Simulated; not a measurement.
Consider the redistribution: `[OH][Hf]([Cl])([Cl])[Cl]` + `C[Se]B(C)F` → `C[Se][Hf]([Cl])([Cl])[Cl]` + `CB(O)F`.

Program: an electronic-structure code. Geometries: PBE0-D4/def2-TZVP. ΔE: electronic, gas phase. CBS: MP2 limit from def2 TZ/QZ plus the TZ coupled-cluster correction, frozen cores. Functionals use def2-TZVPP. HSE06 is defined as in plane-wave codes. def2 core potentials past Kr. For Hf, Se outer-core shells are correlated without core-valence functions, which leaves a few kJ/mol of doubt a bond. Scalar relativity is left out up to krypton. One conformer a species, not always the lowest.

| level | ΔE (kcal/mol) |
| --- | --- |
| HSE06 | -8.0 |
| BHLYP | -7.5 |
| MP2/def2-SVP | -9.9 |
| CCSD/def2-TZVPP | -8.3 |

Question: What does CCSD(T)/CBS give? (An estimate is asked.)

Answer: Computed: -8.6 kcal/mol. The listed levels differ from it by 0.6, 1.1, -1.3, 0.3 kcal/mol.

Largest T1 diagnostic among the species: 0.014.

Leaving LDA and LC-ωPBE aside and taking each functional with its dispersion term where it has one, the values, not all of them listed here, spread over 3.4 kcal/mol, from PBE-QIDH to ωB97X-V. LDA lies −1.7 kcal/mol from PBE without D4. From BLYP to BHLYP (50 % exact exchange), in def2-TZVPP and without D4, ΔE moves by −1.5 kcal/mol. The D4 term adds −0.9 kcal/mol with B3LYP and −0.6 kcal/mol with PBE0; it sums over pairs of atoms, weighted by their polarisabilities, and B3LYP, whose exchange is more repulsive, gets the larger term.

B3LYP here is the variant with VWN-RPA as its local correlation; programs differ in this.

CCSD(T)/CBS has its own doubt, a few kJ/mol and more with outer-core shells, so smaller differences from it don't rank the levels.

Wall-clock times of runs on species here (6 to 11 atoms): PBE0-D4/def2-TZVPP single point (4 runs), 3.5 to 67 s each on 2 to 4 threads; CCSD(T)/def2-TZVPP single point (4 runs), 81 s to 8.1 min each on 2 to 4 threads, plus one NVIDIA H100 GPU for one of the runs. The processor was Arm Neoverse V1 (where recorded). Some hosts and some GPUs were shared with other jobs. The program was a development build.
